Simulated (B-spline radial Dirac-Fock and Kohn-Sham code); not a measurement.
**Core and valence levels of Np²⁸⁺**

System: neptunium as Np²⁸⁺, 1s2 2s2 2p6 3s2 3p6 3d10 4s2 4p6 4d10 4f14 5s2 5p3; nuclear rms radius 5.7436 fm (A = 237).

The computed values come from a radial finite-basis atomic code: Dirac-Fock ΔSCF + Breit + QED. The model has no electron correlation. Energies are counted from the vacuum level. Not every subshell is listed.

All terms are in eV, carry their sign (relaxation lowers the binding energy) and add up to the binding energy; ⟨r⟩ is the mean radius of the orbital in the initial state.

```csv
subshell,−ε (Koopmans),relaxation,Breit,self-energy,vacuum polarisation,binding energy,⟨r⟩ (bohr)
K,120319.4,-90.32,-498.44,-356.65,90.51,119464.5,0.013
L1,23379.0,-48.70,-62.38,-58.74,14.39,23223.6,0.056
L2,22554.5,-54.89,-103.07,-5.48,1.75,22392.8,0.045
L3,18508.8,-48.34,-54.68,-5.42,-0.43,18400.0,0.055
M1,6564.8,-22.63,-12.69,-13.85,3.38,6519.0,0.145
M2,6190.9,-24.64,-21.22,-1.65,0.45,6143.8,0.136
M3,5244.2,-20.97,-10.61,-1.45,-0.13,5211.1,0.154
M4,4658.2,-24.44,-9.48,0.86,-0.15,4625.0,0.133
M5,4468.4,-23.38,-6.37,0.38,-0.14,4438.9,0.139
N1,2263.8,-5.77,-3.24,-3.75,0.92,2252.0,0.312
N3,1837.8,-4.66,-2.46,-0.34,-0.05,1830.3,0.345
N4,1565.3,-4.99,-1.91,0.25,-0.05,1558.6,0.340
N5,1517.8,-4.60,-1.15,0.13,-0.04,1512.1,0.350
N6,1161.5,-5.40,-0.40,0.23,-0.04,1155.9,0.334
N7,1149.0,-5.18,-0.05,0.18,-0.04,1143.9,0.339
O1,1009.8,-0.62,-1.01,-1.13,0.28,1007.3,0.613
"O2,3",888.8,-0.50,-1.02,-0.10,0.00,887.2,0.679
```

For the deepest level, K (1s), the Breit terms make up -0.417 % of the binding energy, QED -0.223 % and orbital relaxation -0.076 %.

Spin-orbit splittings: 2p 3992.9 eV, 3p 932.8 eV, 3d 186.1 eV, 4d 46.48 eV, 4f 12.02 eV.

Going to the tabulated ground configuration of the next ion removes an electron from O2,3 (5p), computed at 887.2 eV. NIST lists 880 ± 40 eV as the ionisation energy of this species (theoretical), -7.19 eV from the computed value, within the stated uncertainty.
